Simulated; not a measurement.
A set of 12 reactions (group exchange), with CCSD(T)/CBS values in kJ/mol:

| reaction | ΔE |
| --- | --- |
| `CC(N)F` + `[SH][GeH3]` → `[CH3][GeH2][SH]` + `NCF` | -17.1 |
| `CN(C)B(F)S` + `O=CO[SiH3]` → `FB(S)O[SiH3]` + `CN(C)C=O` | -46.9 |
| `[CH3][SnH]([CH3])[AlH2]` + `C1=COCC1` → `[AlH2][CH]1C=COC1` + `[CH3][SnH2][CH3]` | 41.8 |
| `F[SiH2]C[TeH]` + `B1CS1` → `[TeH]B1CS1` + `C[SiH2]F` | -95.3 |
| `F[CH2][SnH2][SiH3]` + `[CH3][AlH2]` → `[CH3][AlH][SnH2][SiH3]` + `CF` | -89.7 |
| `COCO` + `CCCl` → `OCCCCl` + CH₃OH | -0.5 |
| `[CH3][GeH2][GeH3]` + `[SiH3][GeH2][SiH3]` → `[SiH3][GeH2][SiH2][GeH2][GeH3]` + CH₄ | -53.2 |
| `BC(C)=O` + `CCBCN` → `BCBCC` + `CC(N)=O` | -133.1 |
| `C/N=C/[SeH]` + `[F][GaH2]` → `[F][GaH][SeH]` + `C=NC` | -138.7 |
| `O[SiH2]CBS` + `CF` → `FCCBS` + `O[SiH3]` | 49.1 |
| `BO[Si](C)(O)O` + CH₄ → `C[Si](C)(O)O` + `BO` | 117.1 |
| `B/C=C(\Cl)C=C` + `N=CCF` → `BC(=N)CF` + `C=CC(=C)Cl` | 35.6 |

Computed with an electronic-structure code on PBE0-D4/def2-TZVP structures; ΔE is electronic, products minus reactants. CCSD(T)/CBS is the MP2 limit (def2-TZVPP, def2-QZVPP) plus CCSD(T) − MP2 in def2-TZVPP, frozen cores. This one scheme is used for every species. Double bonds are as drawn, so ΔE can hold a change between cis and trans. Functionals use def2-TZVPP. B3LYP here is the variant with VWN-RPA as its local correlation; programs differ in this. def2 core potentials past Kr. For Ga, Ge, Se, Sn, Te outer-core shells are correlated without core-valence functions, which leaves a few kJ/mol of doubt a bond. Scalar relativity is left out up to krypton. Each species was taken in one conformer, which may not be the lowest. Close contacts that the SMILES don't draw, and that count in the energies: O···B 1.75 Å in `BC(C)=O`.

(1) Give the mean, mean absolute and largest difference (level minus CCSD(T)/CBS, kJ/mol) for: PBE-D4, B3LYP-D4, B2PLYP, PBE, r2SCAN, PBE0, B3LYP, HF/def2-TZVPP, CCSD/def2-TZVPP, CCSD(T)/def2-TZVPP, SCS-MP2/def2-QZVPP, HF/CBS(def2), MP2/CBS(def2), CCSD/CBS(def2). (Best estimate.)

The largest T1 diagnostic in the set is 0.017, for `BC(C)=O` (customary mark 0.02).

CCSD(T)/CBS is a level of theory with its own doubt, and the functionals carry their triple-zeta basis error, so these figures describe this set and don't rank the functionals.

Results:

(1) The calculation gave: 
```
             level  mean  mean absolute  largest
            PBE-D4  -0.1            6.5     14.7
          B3LYP-D4   1.0            3.6      8.8
            B2PLYP   1.1            4.0      8.6
               PBE   0.5            5.9    -14.1
            r2SCAN  -0.3            5.3    -12.0
              PBE0  -0.9            4.5     -8.7
             B3LYP   1.9            5.6     12.5
     HF/def2-TZVPP   0.9           11.9    -31.1
   CCSD/def2-TZVPP   0.5            2.2      6.2
CCSD(T)/def2-TZVPP   0.5            2.0     -4.2
SCS-MP2/def2-QZVPP   0.8            2.6      7.2
      HF/CBS(def2)   1.5           12.2    -30.8
     MP2/CBS(def2)  -1.5            3.4     -6.7
    CCSD/CBS(def2)   0.0            2.1      5.8
```

Wall-clock times of runs on species here (4 to 17 atoms): PBE-D4/def2-TZVPP single point (46 runs), 0.3 to 3.7 s each on 2 to 4 threads, plus one NVIDIA H100 GPU for 3 of the runs; PBE0-D4/def2-TZVPP single point (46 runs), 0.25 to 4.6 s each on 2 to 4 threads, plus one NVIDIA H100 GPU for 3 of the runs; MP2/def2-QZVPP single point (36 runs), 3.4 to 45 s each on 2 to 4 threads, plus one NVIDIA H100 GPU for 3 of the runs; PBE0-D4/def2-TZVP relaxation (46 runs), 0.85 s to 2.2 min each on 2 to 4 threads, plus one NVIDIA H100 GPU for 3 of the runs; CCSD(T)/def2-TZVPP single point (46 runs), 0.55 s to 16 min each on 2 to 4 threads, plus one NVIDIA H100 GPU for 7 of the runs; PBE0-D4/def2-TZVP vibrational analysis (30 runs), 1.7 s to 3.6 min each on 2 to 4 threads. They ran on various AMD EPYC, Arm Neoverse and Intel Xeon processors (where recorded). Some hosts and some GPUs were shared with other jobs. The program was a development build.
